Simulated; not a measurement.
## Nudged elastic band run: F4H4Si2

Input:

```yaml
crystal:
  periodic: [false, false, false]
  atoms:
    - { symbol: Si, position_ang: [-0.975995, 0.547713, 0.35216] }
    - { symbol: Si, position_ang: [0.474455, -1.279318, 0.31792] }
    - { symbol: F, position_ang: [-2.097972, 0.52665, -0.801182] }
    - { symbol: F, position_ang: [-1.747982, 0.701632, 1.758162] }
    - { symbol: F, position_ang: [-0.181969, 1.969693, 0.165834] }
    - { symbol: H, position_ang: [1.02061, 1.615309, -1.142372] }
    - { symbol: F, position_ang: [1.240591, 0.870812, -1.662815] }
    - { symbol: H, position_ang: [-0.091608, -2.30394, 1.240823] }
    - { symbol: H, position_ang: [0.565141, -1.822247, -1.058915] }
    - { symbol: H, position_ang: [1.79453, -0.826304, 0.830484] }
basis:
  gaussian: { orbitals: def2-SVP }
hamiltonian:
  xc: b3lyp
  dispersion: d4
neb:
  order_check: false
  images: 4
  f_tol: 0.03
  max_iterations: 60
  climbing: false
  final_atoms:
    - { symbol: Si, position_ang: [-1.31837482, 1.40858426, -0.34330403] }
    - { symbol: Si, position_ang: [1.31958575, -1.41161005, 0.34589986] }
    - { symbol: F, position_ang: [-2.7153144, 2.16634925, -0.40758749] }
    - { symbol: F, position_ang: [-1.56660769, -0.15914625, -0.4913046] }
    - { symbol: F, position_ang: [-0.62267162, 1.70474232, 1.05540254] }
    - { symbol: H, position_ang: [1.36973657, -0.20609128, -0.53229772] }
    - { symbol: F, position_ang: [-0.38814095, 1.91447301, -1.52959503] }
    - { symbol: H, position_ang: [0.52693334, -1.0964819, 1.56650437] }
    - { symbol: H, position_ang: [0.68607042, -2.53493778, -0.39876125] }
    - { symbol: H, position_ang: [2.7085844, -1.78588158, 0.73514235] }
  initial_path:
    images:
      - { positions_ang: [[-0.975995, 0.547713, 0.35216], [0.474455, -1.279318, 0.31792], [-2.097972, 0.52665, -0.801182], [-1.747982, 0.701632, 1.758162], [-0.181969, 1.969693, 0.165834], [1.02061, 1.615309, -1.142372], [1.240591, 0.870812, -1.662815], [-0.091608, -2.30394, 1.240823], [0.565141, -1.822247, -1.058915], [1.79453, -0.826304, 0.830484]] }
      - { positions_ang: [[-0.90500593, 0.68143476, 0.22646052], [0.56372161, -1.25897219, 0.28570725], [-1.96464553, 0.71070095, -0.96484297], [-1.8046794, 0.57052908, 1.49675744], [-0.25053429, 2.06042456, 0.418834], [0.91542082, 1.11998362, -0.97655572], [0.98563482, 1.09650909, -1.51048715], [0.07277903, -2.04835116, 1.37430729], [0.44505105, -1.98389952, -0.93198533], [1.94205883, -0.94835918, 0.58190368]] }
      - { positions_ang: [[-0.83401687, 0.81515652, 0.10076104], [0.65298821, -1.23862638, 0.25349449], [-1.83131905, 0.89475189, -1.12850394], [-1.86137681, 0.43942616, 1.23535288], [-0.31909958, 2.15115613, 0.67183399], [0.81023163, 0.62465823, -0.81073944], [0.73067865, 1.32220618, -1.3581593], [0.23716605, -1.79276232, 1.50779158], [0.3249611, -2.14555205, -0.80505566], [2.08958766, -1.07041437, 0.33332337]] }
      - { positions_ang: [[-0.90249283, 0.98733078, -0.03833177], [0.82201436, -1.26508479, 0.25909046], [-1.95478753, 1.22269175, -1.04978504], [-1.82510195, 0.26727051, 0.78545956], [-0.4072401, 2.09816599, 0.8497477], [0.88005695, 0.26037818, -0.68872458], [0.40493226, 1.53093838, -1.33151531], [0.36087432, -1.5512707, 1.57292785], [0.34914699, -2.28809021, -0.67302491], [2.27239854, -1.26232989, 0.31425504]] }
      - { positions_ang: [[-1.11043383, 1.19795752, -0.1908179], [1.07080005, -1.33834742, 0.30249516], [-2.33505096, 1.6945205, -0.72868626], [-1.69585482, 0.05406213, 0.14707748], [-0.51495586, 1.90145416, 0.95257512], [1.12489676, 0.02714345, -0.61051115], [0.00839565, 1.7227057, -1.43055517], [0.44390383, -1.3238763, 1.56971611], [0.5176087, -2.41151399, -0.53589308], [2.49049147, -1.52410573, 0.52469869]] }
      - { positions_ang: [[-1.31837482, 1.40858426, -0.34330403], [1.31958575, -1.41161005, 0.34589986], [-2.7153144, 2.16634925, -0.40758749], [-1.56660769, -0.15914625, -0.4913046], [-0.62267162, 1.70474232, 1.05540254], [1.36973657, -0.20609128, -0.53229772], [-0.38814095, 1.91447301, -1.52959503], [0.52693334, -1.0964819, 1.56650437], [0.68607042, -2.53493778, -0.39876125], [2.7085844, -1.78588158, 0.73514235]] }
```

Launched with:

```bash
$ dft run input.yaml --threads 2 --pin off --max-ram 3072MiB --backend cpu --events-out ev --progress --plain --runs-dir out
```

Output, in part (warnings, iteration lines, the closing report on the highest movable image, with atoms numbered from 0):

```
NEB end point (image 0): max|allowed force component| = 1.986e-3 eV/Å (the criterion of neb.relax_end_points is 1.000e-2)
NEB end point (image 5): max|allowed force component| = 2.770e-2 eV/Å (the criterion of neb.relax_end_points is 1.000e-2)
NEB iter   1: max|band force component| = 1.234e2 eV/Å  barrier→ = 14.8965 eV  barrier← = 16.1245 eV  Δτ_max = 0.2000 Å  (144 SCF iters)
NEB iter   2: max|band force component| = 9.504e0 eV/Å  barrier→ = 1.9147 eV  barrier← = 3.1427 eV  Δτ_max = 0.2000 Å  (115 SCF iters)
NEB iter   3: max|band force component| = 3.795e0 eV/Å  barrier→ = 0.9739 eV  barrier← = 2.2019 eV  Δτ_max = 0.1995 Å  (110 SCF iters)
NEB iter   4: max|band force component| = 1.801e0 eV/Å  barrier→ = 0.7894 eV  barrier← = 2.0174 eV  Δτ_max = 0.2000 Å  (108 SCF iters)
NEB iter   5: max|band force component| = 1.391e0 eV/Å  barrier→ = 0.5921 eV  barrier← = 1.8201 eV  Δτ_max = 0.1476 Å  (109 SCF iters)
NEB iter   6: max|band force component| = 9.427e-1 eV/Å  barrier→ = 0.4790 eV  barrier← = 1.7070 eV  Δτ_max = 0.1054 Å  (104 SCF iters)
NEB iter   7: max|band force component| = 5.995e-1 eV/Å  barrier→ = 0.4696 eV  barrier← = 1.6976 eV  Δτ_max = 0.2000 Å  (95 SCF iters)
NEB iter   8: max|band force component| = 4.880e-1 eV/Å  barrier→ = 0.3970 eV  barrier← = 1.6250 eV  Δτ_max = 0.2000 Å  (106 SCF iters)
NEB iter   9: max|band force component| = 4.120e-1 eV/Å  barrier→ = 0.3564 eV  barrier← = 1.5844 eV  Δτ_max = 0.2000 Å  (102 SCF iters)
NEB iter  10: max|band force component| = 5.336e-1 eV/Å  barrier→ = 0.3083 eV  barrier← = 1.5363 eV  Δτ_max = 0.1009 Å  (105 SCF iters)
NEB iter  11: max|band force component| = 2.261e-1 eV/Å  barrier→ = 0.2826 eV  barrier← = 1.5106 eV  Δτ_max = 0.2000 Å  (98 SCF iters)
NEB iter  12: max|band force component| = 2.619e0 eV/Å  barrier→ = 0.4185 eV  barrier← = 1.6465 eV  Δτ_max = 0.0968 Å  (108 SCF iters)
NEB iter  13: max|band force component| = 2.069e-1 eV/Å  barrier→ = 0.2565 eV  barrier← = 1.4845 eV  Δτ_max = 0.2000 Å  (100 SCF iters)
NEB iter  14: max|band force component| = 2.681e-1 eV/Å  barrier→ = 0.2166 eV  barrier← = 1.4446 eV  Δτ_max = 0.1008 Å  (101 SCF iters)
NEB iter  15: max|band force component| = 2.660e-1 eV/Å  barrier→ = 0.1955 eV  barrier← = 1.4235 eV  Δτ_max = 0.1003 Å  (97 SCF iters)
NEB iter  16: max|band force component| = 2.408e-1 eV/Å  barrier→ = 0.1747 eV  barrier← = 1.4027 eV  Δτ_max = 0.1013 Å  (102 SCF iters)
NEB iter  17: max|band force component| = 6.819e-1 eV/Å  barrier→ = 0.2075 eV  barrier← = 1.4355 eV  Δτ_max = 0.0506 Å  (101 SCF iters)
NEB iter  18: max|band force component| = 2.645e-1 eV/Å  barrier→ = 0.1680 eV  barrier← = 1.3960 eV  Δτ_max = 0.1009 Å  (96 SCF iters)
NEB iter  19: max|band force component| = 2.498e-1 eV/Å  barrier→ = 0.1613 eV  barrier← = 1.3893 eV  Δτ_max = 0.1012 Å  (102 SCF iters)
NEB iter  20: max|band force component| = 2.216e-1 eV/Å  barrier→ = 0.1350 eV  barrier← = 1.3630 eV  Δτ_max = 0.0981 Å  (102 SCF iters)
NEB iter  21: max|band force component| = 1.637e-1 eV/Å  barrier→ = 0.1500 eV  barrier← = 1.3780 eV  Δτ_max = 0.0976 Å  (102 SCF iters)
NEB iter  22: max|band force component| = 1.149e-1 eV/Å  barrier→ = 0.1528 eV  barrier← = 1.3808 eV  Δτ_max = 0.0964 Å  (103 SCF iters)
NEB iter  23: max|band force component| = 9.884e-2 eV/Å  barrier→ = 0.1659 eV  barrier← = 1.3939 eV  Δτ_max = 0.0969 Å  (100 SCF iters)
NEB iter  24: max|band force component| = 1.408e-1 eV/Å  barrier→ = 0.1792 eV  barrier← = 1.4072 eV  Δτ_max = 0.0495 Å  (99 SCF iters)
NEB iter  25: max|band force component| = 1.705e-1 eV/Å  barrier→ = 0.1729 eV  barrier← = 1.4009 eV  Δτ_max = 0.0250 Å  (97 SCF iters)
NEB iter  26: max|band force component| = 1.613e-1 eV/Å  barrier→ = 0.1557 eV  barrier← = 1.3837 eV  Δτ_max = 0.0250 Å  (91 SCF iters)
NEB iter  27: max|band force component| = 1.263e-1 eV/Å  barrier→ = 0.1469 eV  barrier← = 1.3749 eV  Δτ_max = 0.0249 Å  (92 SCF iters)
NEB iter  28: max|band force component| = 1.479e-1 eV/Å  barrier→ = 0.1479 eV  barrier← = 1.3759 eV  Δτ_max = 0.0249 Å  (92 SCF iters)
NEB iter  29: max|band force component| = 1.306e-1 eV/Å  barrier→ = 0.1521 eV  barrier← = 1.3801 eV  Δτ_max = 0.0250 Å  (89 SCF iters)
NEB iter  30: max|band force component| = 7.500e-2 eV/Å  barrier→ = 0.1431 eV  barrier← = 1.3711 eV  Δτ_max = 0.0503 Å  (90 SCF iters)
NEB iter  31: max|band force component| = 8.493e-2 eV/Å  barrier→ = 0.0746 eV  barrier← = 1.3026 eV  Δτ_max = 0.0251 Å  (99 SCF iters)
NEB iter  32: max|band force component| = 4.552e-2 eV/Å  barrier→ = 0.0696 eV  barrier← = 1.2976 eV  Δτ_max = 0.0250 Å  (102 SCF iters)
NEB iter  33: max|band force component| = 5.391e-2 eV/Å  barrier→ = 0.0700 eV  barrier← = 1.2980 eV  Δτ_max = 0.0125 Å  (99 SCF iters)
NEB iter  34: max|band force component| = 4.742e-2 eV/Å  barrier→ = 0.0703 eV  barrier← = 1.2983 eV  Δτ_max = 0.0125 Å  (99 SCF iters)
NEB iter  35: max|band force component| = 4.354e-2 eV/Å  barrier→ = 0.0703 eV  barrier← = 1.2983 eV  Δτ_max = 0.0125 Å  (90 SCF iters)
NEB iter  36: max|band force component| = 4.020e-2 eV/Å  barrier→ = 0.0704 eV  barrier← = 1.2984 eV  Δτ_max = 0.0125 Å  (87 SCF iters)
NEB iter  37: max|band force component| = 3.666e-2 eV/Å  barrier→ = 0.0704 eV  barrier← = 1.2984 eV  Δτ_max = 0.0125 Å  (88 SCF iters)
NEB iter  38: max|band force component| = 3.987e-2 eV/Å  barrier→ = 0.0703 eV  barrier← = 1.2983 eV  Δτ_max = 0.0125 Å  (85 SCF iters)
NEB iter  39: max|band force component| = 4.072e-2 eV/Å  barrier→ = 0.0701 eV  barrier← = 1.2981 eV  Δτ_max = 0.0249 Å  (87 SCF iters)
NEB iter  40: max|band force component| = 7.002e-2 eV/Å  barrier→ = 0.0700 eV  barrier← = 1.2980 eV  Δτ_max = 0.0125 Å  (84 SCF iters)
NEB iter  41: max|band force component| = 2.922e-2 eV/Å  barrier→ = 0.0697 eV  barrier← = 1.2977 eV  Δτ_max = 0.0000 Å  (192 SCF iters)
Total energy: -26680.54722115 eV, -980.4920256528 hartree
Atom 0 at    -0.985272     0.455716     0.155629 Å, force    -0.001946    -0.001405    -0.000421 eV/Å
Atom 1 at     0.417313    -1.400259     0.285543 Å, force     0.000791    -0.001257    -0.000646 eV/Å
Atom 2 at    -1.648543     0.706776    -1.287654 Å, force     0.008103     0.005174    -0.001495 eV/Å
Atom 3 at    -2.199467     0.317010     1.207658 Å, force    -0.004177    -0.003034    -0.008417 eV/Å
Atom 4 at    -0.245318     1.856009     0.566907 Å, force    -0.003359    -0.001577     0.007728 eV/Å
Atom 5 at     1.142940     1.994656    -0.634998 Å, force    -0.000987    -0.000618    -0.000683 eV/Å
Atom 6 at     1.479351     1.422814    -1.290241 Å, force     0.002478     0.002278     0.005483 eV/Å
Atom 7 at     0.755341    -1.585366     1.724614 Å, force     0.010295     0.008866    -0.000362 eV/Å
Atom 8 at    -0.356788    -2.575489    -0.202152 Å, force    -0.005706    -0.003868     0.011303 eV/Å
Atom 9 at     1.640242    -1.191867    -0.525207 Å, force    -0.005493    -0.004558    -0.012491 eV/Å
Dipole moment:     0.176536    -0.203960     0.214325 e Å
```

The forces met the threshold. No image climbed, so the highest image needn't sit at the top of the path. A band with more images between the same ends climbed to 1.67 eV, so this one has probably stepped over the top. The orbitals stay closed-shell, which can raise the energy where a bond breaks towards radicals; this wasn't checked here.

Final band (atoms are numbered from 1 in the order of the input):

```tsv
image	path coordinate (Å)	energy (kcal/mol)	Si1–Si2 (Å)	H6–F7 (Å)	Si1–F7 (Å)
0	0.00	0.0	2.33	0.93	3.01
1	2.80	1.6	2.33	0.93	3.02
2	5.60	0.1	2.33	0.93	2.95
3	8.40	-2.8	3.07	1.99	1.63
4	11.21	-28.0	4.22	2.77	1.59
5	14.01	-28.3	3.92	2.93	1.59
```

The run took 5.8 min on 2 threads of Intel(R) Xeon(R) Platinum 8375C CPU @ 2.90GHz (Ice Lake), with other jobs on the host, peak memory 0.3 GiB.
